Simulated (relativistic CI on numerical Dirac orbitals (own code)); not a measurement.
# Sensitivity of the levels of Es LXXXVI to α and to the nuclear radius

Method of calculation: Dirac-Coulomb-Breit CI, orbitals from a KLI potential per configuration, derivatives by finite differences, unscaled Slater integrals, QED left out (own radial code, finite nucleus).

Configurations in the expansion (outside the closed core [Ne]): 3s²3p², 3s²3p3d, 3s3p³, 3s²3d², 3p⁴, 3s3p²3d, 3p²3d², 3s3p3d². Levels of other configurations are missing.

With x = (α/α₀)² − 1 an excitation energy changes as ω = ω₀ + qx; K = 2q/ω₀ is the relative enhancement. Terms are leading LS components, so labels can repeat. The field-shift factor is F = δν/δ⟨r²⟩ for the transition from the lowest level.

Lowest level 3s²3p² ³P0.

```tsv
Level	ω₀ (cm⁻¹)	q (cm⁻¹)	K	F (GHz/fm²)
3s²3p² ³P1	12177574	1.848e+07	3.04	-13900
3s²3p² ¹D2	12276754	1.846e+07	3.01	-13900
3s3p³ ³P°2	14533485	1.94e+07	2.67	-92700
3s3p³ ¹P°1	14772203	1.917e+07	2.6	-66700
3s²3p3d ³F°2	14777763	1.871e+07	2.53	-16800
3s²3p3d ³D°1	15437257	1.912e+07	2.48	-43700
3s3p²3d ³D1	17184361	1.968e+07	2.29	-96200
3s3p²3d ³D2	17277974	1.97e+07	2.28	-96300
3s²3p3d ³P°2	17513680	2.137e+07	2.44	-14000
3s²3p3d ³F°3	17543914	2.138e+07	2.44	-13300
3s3p²3d ³D3	19872075	2.234e+07	2.25	-96000
3s3p²3d ³D2	20046818	2.24e+07	2.23	-96300
3s²3p² ³P2	24558212	3.703e+07	3.02	-28600
3s²3p² ¹S0	24797204	3.705e+07	2.99	-28600
3s3p³ ³D°2	26566405	3.785e+07	2.85	-105000
3s3p³ ³D°3	26810945	3.787e+07	2.82	-106000
3s3p³ ³P°0	26887324	3.773e+07	2.81	-89400
3s3p³ ¹D°2	27032716	3.761e+07	2.78	-72000
3s²3p3d ³P°1	27080966	3.768e+07	2.78	-79200
3s3p³ ³P°1	27272709	3.795e+07	2.78	-109000
3s²3p3d ³F°3	27432636	3.733e+07	2.72	-31700
3s²3p3d ³P°0	27576737	3.753e+07	2.72	-48500
3s²3p3d ³P°1	27588527	3.762e+07	2.73	-59600
```

At this charge energies of transitions that change n are usually good to better than 1 %, and those within a shell (Δn = 0) to a few per cent.
